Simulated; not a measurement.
Single points on trans-NiH2(CO)2 (C₂H₂NiO₂).

```yaml
crystal:
  periodic: [false, false, false]
  atoms:
    - {symbol: Ni, position_ang: [-0.001689, 0.000020, 0.008823]}
    - {symbol: H, position_ang: [1.508198, 0.005289, 0.035139]}
    - {symbol: C, position_ang: [-0.006758, 1.753573, -0.005013]}
    - {symbol: O, position_ang: [-0.009544, 2.906376, -0.019548]}
    - {symbol: H, position_ang: [-1.511611, -0.005482, -0.016430]}
    - {symbol: C, position_ang: [0.007009, -1.753461, 0.003321]}
    - {symbol: O, position_ang: [0.014406, -2.906304, -0.006291]}
basis:
  gaussian: {orbitals: 6-31G, initial_orbitals: start.molden}
hamiltonian: {xc: {name: B3LYP}, dispersion: d4}
scf: {omitted_lower_state_checks: [starts]}
output: {orbitals: {seedname: orbitals}}
```

The file start.molden holds the orbitals of an earlier run on this structure, at another level or in another basis.

```sh
$ dft run in.yaml --threads 2 --pin off --events-out ev --progress --plain --max-ram 4352MiB
```

Shortened log:

```
Functional definition: B3LYP
744 factors; integrals over basis functions are off by at most 4.1e-4 eV
mean field evaluation 1: about -47235.0560 eV, gradient 2.3e1 eV
mean field evaluation 2: about -47235.7061 eV, gradient 7.9e-1 eV
mean field evaluation 4: about -47235.9032 eV, gradient 3.8e-3 eV
mean field -47235.90324912 eV, -1735.8874267602 hartree, gradient 2.3e-5 eV, S^2 0.000000; 0 other end points of the search recorded, 0 dependent functions left out
reference -47235.90349525 eV, -1735.8874358051 hartree; 29, 29 occupied and 40, 40 virtual orbitals, 744 factors
Total energy: -47236.12317651 eV, -1735.8955089424 hartree
Checks for a lower state left out: starts
```

Run time 2.2 s (2 threads of Intel Xeon Platinum 8375C on a shared host).

The first input with `gaussian: {orbitals: def2-TZVP, initial_orbitals: start.molden}`, `hamiltonian: {xc: {name: revPBE}, dispersion: d4}` (abridged; 2.8 s):

```
Functional definition: revPBE
mean field -47243.50173583 eV, -1736.1666659962 hartree, gradient 2.8e-5 eV, S^2 0.000000
Total energy: -47243.90768603 eV, -1736.1815843908 hartree
Checks for a lower state left out: starts
```

First input, but with `gaussian: {orbitals: def2-SVP, initial_orbitals: start.molden}`, `hamiltonian: {xc: pbe, dispersion: d4}` (abridged; 1.5 s):

```
Functional definition: PBE
mean field -47221.20533182 eV, -1735.3472882618 hartree, gradient 8.2e-5 eV, S^2 0.000000
Total energy: -47221.34055793 eV, -1735.3522577297 hartree
Checks for a lower state left out: starts
```

First input, but with `gaussian: {orbitals: def2-TZVPD, initial_orbitals: start.molden}`, `hamiltonian: {xc: pbe, dispersion: d4}` (abridged; 4.8 s):

```
Functional definition: PBE
mean field -47234.74267561 eV, -1735.8447764702 hartree, gradient 5.3e-5 eV, S^2 0.000000
Total energy: -47234.87790846 eV, -1735.8497461858 hartree
Checks for a lower state left out: starts
```

The first input with `gaussian: {orbitals: def2-SVP, initial_orbitals: start.molden}`, `hamiltonian: {xc: pbe0, dispersion: d4}` (abridged; 2.7 s):

```
Functional definition: PBE0
mean field -47219.80862471 eV, -1735.2959602223 hartree, gradient 3.7e-5 eV, S^2 0.000000
Total energy: -47219.92240447 eV, -1735.3001415513 hartree
Checks for a lower state left out: starts
```

As the first input, with `gaussian: {orbitals: def2-TZVP, initial_orbitals: start.molden}`, `hamiltonian: {xc: r2scan, dispersion: d4}`, `output: {forces: true, orbitals: {seedname: orbitals}}` (abridged; 7.5 s):

```
Functional definition: r2SCAN
mean field -47244.01904153 eV, -1736.1856766300 hartree, gradient 5.2e-6 eV, S^2 0.000000
Total energy: -47244.05112880 eV, -1736.1868558154 hartree
Atom 0 force     0.000566     0.001021     0.009253 eV/Å
Atom 1 force    -0.187658    -0.000364    -0.004913 eV/Å
Atom 2 force    -0.004605     1.612235    -0.028651 eV/Å
Atom 3 force     0.004040    -1.713365     0.026253 eV/Å
Atom 4 force     0.188091     0.000679     0.001490 eV/Å
Atom 5 force     0.012454    -1.614036    -0.023200 eV/Å
Atom 6 force    -0.012887     1.713829     0.019767 eV/Å
Dipole moment:     0.000544     0.000102     0.003008 e Å
Checks for a lower state left out: starts
```

As the first input, with `gaussian: {orbitals: def2-TZVP, initial_orbitals: start.molden}`, `hamiltonian: {xc: {name: r2SCANh}, dispersion: d4}` (abridged; 6.5 s):

```
Functional definition: r2SCANh
mean field -47242.50703805 eV, -1736.1301115268 hartree, gradient 1.5e-5 eV, S^2 0.000000
Total energy: -47242.54140226 eV, -1736.1313743882 hartree
Checks for a lower state left out: starts
```

Geometry: PBE-D4/def2-SVP.

The 6-31G sets use Cartesian d functions. B3LYP takes the VWN-RPA correlation.
